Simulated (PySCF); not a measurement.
## NMR problem set

Calculated, not measured (PySCF): shielding tensors at PBE0/pcSseg-1 (GIAO), geometry: GFN2-xTB. No solvent model, one averaged value for each set of equivalent atoms, non-relativistic, a single conformation.

δ = σ(ref) − σ, references computed at the same level: ¹H (σ = 31.72 ppm) and ¹³C (σ = 186.93 ppm) against TMS. Splittings of carbon signals by F and P are missing where no couplings were computed. Where no couplings were computed, multiplicities follow the n + 1 count of equivalent neighbours, and m marks all less simple cases (inequivalent or close neighbours, rings, F or P nearby). Shifts are as computed. Against solution values, carbons near 30 ppm lie about +3 ppm off and those near 130 ppm about +5 ppm. Of 1211 compounds with measured shifts, 218 miss one by over three times the rms of a fit or turn the order of signals round; such compounds aren't used in these exercises.

Q: C$_{6}$H$_{12}$OSi$_{2}$. ¹H NMR (500 MHz, computed): δ 5.25 (br s, 1H), 5.18 (m, 1H), 5.10 (m, 1H), 5.07 (m, 1H), 5.07 (br s, 1H), 4.81 (m, 1H), 2.95 (m, 1H), 2.69 (m, 1H), 2.63 (m, 1H), 1.92 (m, 1H), 1.84 (m, 1H), 1.52 (m, 1H). ¹³C{¹H} NMR (computed): δ 161.7, 108.6, 40.8, 40.4, 33.9, 33.5. What is it?

A: SMILES C1(=C)CC[C@@H]2[SiH2]O[SiH2][C@H]12. Rings plus π bonds: 3 (2 rings in the answer). 6 carbon signals for 6 carbons: no two carbons are equivalent. Carbon types of the structure: 1 × C, 2 × CH, 3 × CH2, leaving 4 H on heteroatoms. δC 161.7: fully substituted alkene carbon; an sp2 carbon of a C=C bond. δC 108.6: terminal =CH2 carbon; the olefinic region. δH 5.25, 5.07: hydrogen on a terminal =CH2 carbon; attached to an sp2 carbon and in the plane of the double bond. δH 2.95: hydrogen on an allylic sp3 CH bonded to Si; allylic position.

This is the structure that produced the data.

Q: C$_{6}$H$_{13}$PSi. ¹H NMR (400 MHz, computed): δ 6.14 (m, 1H), 5.68 (m, 1H), 3.73 (d, 3H), 3.40 (m, 1H), 2.18 (m, 3H), 2.16 (m, 2H), 1.74 (m, 2H). ¹³C{¹H} NMR (computed): δ 159.1 (C), 125.5 (CH2), 29.3 (CH2), 25.4 (CH), 24.2 (CH3). Identify the compound.

A: `InChI=1S/C6H13PSi/c1-5(2)7-3-6(8)4-7/h6H,1,3-4H2,2,8H3`. 5 carbon signals for 6 carbons: some carbons are equivalent by symmetry or fast rotation. Carbon types of the structure: 1 × C, 1 × CH, 3 × CH2, 1 × CH3, leaving 3 H on heteroatoms. δC 159.1: fully substituted alkene carbon; as expected for a trigonal carbon in a double bond. δC 125.5: terminal =CH2 carbon; an sp2 carbon of a C=C bond. δC 24.2: allylic methyl carbon; a saturated carbon with 1 carbon neighbour and no heteroatom attached. δH 6.14, 5.68: hydrogen on a terminal =CH2 carbon; attached to an sp2 carbon and in the plane of the double bond.

The data come from this structure; uniqueness wasn't tested.

Timing: of two timed runs behind this (PBE0/pcSseg-1 NMR shielding; inputs of 21 atoms), the shorter needed 55 s of wall time and the longer 3.4 min, on one thread of Arm Neoverse V1 or Intel Xeon at 2.5 GHz. The hosts were shared with other jobs.
